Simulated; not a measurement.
CH5AlSi, SMILES `[AlH2][C][SiH3]` (charge 0, multiplicity 3).

Cartesian coordinates (Å):
```xyz
8

Al     2.0833    -0.3314     0.0687
C      0.1974    -0.0296     0.0685
Si    -1.6090     0.2590     0.0708
H      2.6485    -1.6951    -0.5071
H      3.0452     0.7882     0.6449
H     -1.9171     1.6985     0.2976
H     -2.2465    -0.5388     1.1553
H     -2.2018    -0.1508    -1.2329
```
Charge 0, spin multiplicity 3.

Give the CASSCF energy and the corrected energy for frozen-core fic-MRCISD+Q@CASSCF(2e,2o)/cc-pVTZ // PBE0-D3(BJ)/def2-TZVP.


| Item | Result |
|---|---|
| CASSCF energy | -571.5745 Ha |
| corrected energy | -571.9478 Ha |
| weight of the reference | 0.875 |
